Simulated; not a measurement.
Isolated molecules relaxed with PBE0-D4/def2-TZVP; ΔE leaves out vibrations. CBS: MP2 limit from def2 TZ/QZ plus the TZ coupled-cluster correction, frozen cores. Functionals use def2-TZVPP. B3LYP here is the variant with VWN-RPA as its local correlation; programs differ in this. def2 core potentials past Kr. For Hf, Se outer-core shells are correlated without core-valence functions, which leaves a few kJ/mol of doubt a bond. Scalar relativity is left out up to krypton. One conformer a species, not always the lowest.

`CO[SiH2]C[SiH3]` + `[OH][Hf]([OH])([SeH])[SeH]` → `[SiH3]C[SiH2][SeH]` + `C[O][Hf]([OH])([OH])[SeH]`  (redistribution)

```json
{"level": "PBE-D4", "ΔE (kJ/mol)": "-10.8", "difference from CCSD(T)/CBS": "-8.0"}
{"level": "B3LYP-D4", "ΔE (kJ/mol)": "-5.2", "difference from CCSD(T)/CBS": "-2.4"}
{"level": "PBE", "ΔE (kJ/mol)": "-9.1", "difference from CCSD(T)/CBS": "-6.3"}
{"level": "PBE0", "ΔE (kJ/mol)": "-5.0", "difference from CCSD(T)/CBS": "-2.2"}
{"level": "MP2/def2-TZVPP", "ΔE (kJ/mol)": "-0.4", "difference from CCSD(T)/CBS": "2.4"}
{"level": "SCS-MP2/def2-TZVPP", "ΔE (kJ/mol)": "-0.4", "difference from CCSD(T)/CBS": "2.4"}
{"level": "CCSD/def2-TZVPP", "ΔE (kJ/mol)": "-0.7", "difference from CCSD(T)/CBS": "2.1"}
{"level": "CCSD(T)/def2-TZVPP", "ΔE (kJ/mol)": "-0.7", "difference from CCSD(T)/CBS": "2.1"}
{"level": "MP2/def2-QZVPP", "ΔE (kJ/mol)": "-1.3", "difference from CCSD(T)/CBS": "1.5"}
{"level": "MP2/CBS(def2)", "ΔE (kJ/mol)": "-2.5", "difference from CCSD(T)/CBS": "0.3"}
{"level": "CCSD(T)/CBS", "ΔE (kJ/mol)": "-2.8", "difference from CCSD(T)/CBS": "0"}
```

Largest T1 diagnostic among the species: 0.014.

From PBE to PBE0 (25 % exact exchange), in def2-TZVPP and without D4, ΔE moves by +4.1 kJ/mol. In def2-TZVPP, CCSD(T) changes the Hartree–Fock value by −8.6 kJ/mol (the triples alone add −0.0 kJ/mol) and MP2 changes it by −8.4 kJ/mol.

CCSD(T)/CBS has its own doubt, a few kJ/mol and more with outer-core shells, so smaller differences from it don't rank the levels.

Wall times of runs on species here (9 to 15 atoms): PBE-D4/def2-TZVPP single point (4 runs), 2 to 11 s each on 2 to 4 threads, plus one NVIDIA H100 GPU for one of the runs; PBE0-D4/def2-TZVP vibrational analysis (2 runs), 2.3 to 2.5 min each on 2 to 4 threads, plus one NVIDIA H100 GPU for one of the runs. They ran on AMD EPYC 7R13 or Intel Xeon Platinum 8581C (where recorded). Some hosts and some GPUs were shared, and the program was a development build.
